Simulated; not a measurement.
**Ligand exchange: Cd(CH3)2 + C2H4Cl2 → Cd(CH3)Cl + C3H7Cl**

Gas-phase species: Cd(CH3)2 (dimethylcadmium), singlet; C2H4Cl2 `CC(Cl)Cl`, singlet; Cd(CH3)Cl, singlet; C3H7Cl (2-chloropropane) `CC(C)Cl`, singlet. The partners trade CH3 for Cl: Cd–CH3 and C–Cl bonds give way to Cd–Cl and C–CH3.

Shapes, held fixed at every level: PBE0-D4/def2-TZVP. Programs: an electronic-structure code. Electronic energies: no zero-point or thermal term.

(1) Estimate ΔE of this reaction.

Answers

(1) The highest level, CCSD(T)/def2-TZVPP, gives ΔE = -187.6 kJ/mol; the levels span -233.2 to -177.8. The column of differences is taken from that level and isn't an error. No measured value is set beside it here. For atoms past krypton def2 sets carry core potentials with scalar relativity. Outer-core shells of Cd are correlated, in sets that cover them unevenly.

```csv
level,kind,ΔE (kJ/mol),less CCSD(T)/def2-TZVPP
HF/def2-TZVPP,Hartree–Fock,-233.2,-45.6
PBE-D4/def2-TZVPP,GGA,-177.8,+9.8
r2SCAN-D4/def2-TZVPP,meta-GGA,-192.1,-4.5
BHLYP-D4/def2-TZVPP,global hybrid,-208.0,-20.4
r2SCAN0-D4/def2-TZVPP,global hybrid,-200.3,-12.7
B2PLYP/def2-TZVPP,double hybrid,-191.2,-3.6
CCSD/def2-TZVPP,coupled cluster or CI,-194.6,-7.0
CCSD(T)/def2-TZVPP,coupled cluster or CI,-187.6,0.0
```

Timing: 26 timed runs behind this (inputs of 6 to 11 atoms) needed 0.9 s to 6.8 min of wall time each (median 4 s), on 2 to 4 threads of Arm Neoverse V1 or Arm Neoverse V2 (where recorded). Some hosts were shared, and the program was a development build.
